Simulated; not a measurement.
C2H4F2Si (`FC1(F)C[SiH2]1`) at its PBE0-D4/def2-TZVP geometry, where that method's forces vanish. Charge 0, multiplicity 1.

```xyz
9

F     1.9490    0.1749    0.4996
C     0.8597    0.0663   -0.2918
F     1.2389    0.2326   -1.5776
C    -0.3401    0.8779    0.1407
Si   -0.6164   -0.9784    0.1832
H    -0.2187    1.4144    1.0773
H    -0.8073    1.4631   -0.6460
H    -1.4376   -1.5923   -0.8793
H    -0.6275   -1.6584    1.4939
```

(1) What forces (eV/Å) does PBE-D4/def2-TZVPP give on these atoms in the Gaussian-basis code of the program? (Best estimate.)

Results:

(1) The program gave:
```
F1   0.622  0.028  0.493
C2  -0.334 -0.018  0.114
F3   0.191  0.064 -0.770
C4  -0.080  0.123  0.031
Si5 -0.166 -0.298  0.049
H6   0.003  0.112  0.186
H7  -0.109  0.121 -0.143
H8  -0.111 -0.062 -0.121
H9  -0.015 -0.070  0.160
```

Wall times of runs on this molecule (9 atoms): PBE-D4/def2-TZVPP single point, 3.7 s; PBE0-D4/def2-TZVP vibrational analysis, 3.2 min. They ran on 2 threads of Arm Neoverse V2. The hosts were shared, and the program was a development build.
